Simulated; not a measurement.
`[OH][In]([SH])[SH]` + `CCC(C)Br` → `[OH][In]([SH])[Br]` + `CCC(C)S`  (formal exchange of groups at the In–S bond)

Gas-phase electronic energies from the program, PBE0-D4/def2-TZVP geometries. CCSD(T)/CBS adds triple-zeta CCSD(T) − MP2 to the extrapolated MP2 energy (def2 sets, frozen cores). Functionals use def2-TZVPP. B3LYP here is the variant with VWN-RPA as its local correlation; programs differ in this. def2 core potentials past Kr. For Br, In outer-core shells are correlated without core-valence functions, which leaves a few kJ/mol of doubt a bond. Scalar relativity is left out up to krypton. Each species was taken in one conformer, which may not be the lowest.

Question: Is it downhill or uphill in electronic energy at CCSD(T)/CBS, and by how much? (Best estimate.)

Answer: The calculation gave: Downhill: ΔE = -0.40 eV.

Question: What do these levels give: PBE-D4, r2SCAN-D4, ωB97X-V, ωB97M-V, B3LYP, MP2/def2-TZVPP, SCS-MP2/def2-TZVPP, CCSD/def2-TZVPP, MP2/def2-QZVPP, SCS-MP2/def2-QZVPP, MP2/CBS(def2), CCSD/CBS(def2)? (Best estimate.)

Answer: the program gave: PBE-D4 -0.37, r2SCAN-D4 -0.40, ωB97X-V -0.43, ωB97M-V -0.42, B3LYP -0.39, MP2/def2-TZVPP -0.37, SCS-MP2/def2-TZVPP -0.38, CCSD/def2-TZVPP -0.39, MP2/def2-QZVPP -0.38, SCS-MP2/def2-QZVPP -0.39, MP2/CBS(def2) -0.39, CCSD/CBS(def2) -0.42 eV.

Largest T1 diagnostic among the species: 0.015.

In def2-TZVPP, CCSD(T) changes the Hartree–Fock value by +0.14 eV (the triples alone add +0.02 eV) and MP2 changes it by +0.15 eV. From PBE to PBE0 (25 % exact exchange), in def2-TZVPP and without D4, ΔE moves by −0.05 eV.

Wall-clock times of runs on species here (6 to 15 atoms): PBE-D4/def2-TZVPP single point (4 runs), 2.5 to 4.3 s each on 2 to 4 threads, plus one NVIDIA H100 GPU for one of the runs; PBE0-D4/def2-TZVP vibrational analysis (3 runs), 95 s to 4.3 min each on 2 to 4 threads, plus one NVIDIA H100 GPU for one of the runs. They ran on AMD EPYC 7R13 or Intel Xeon (where recorded). Some hosts and some GPUs were shared, so the times are rough. The program was a development build.
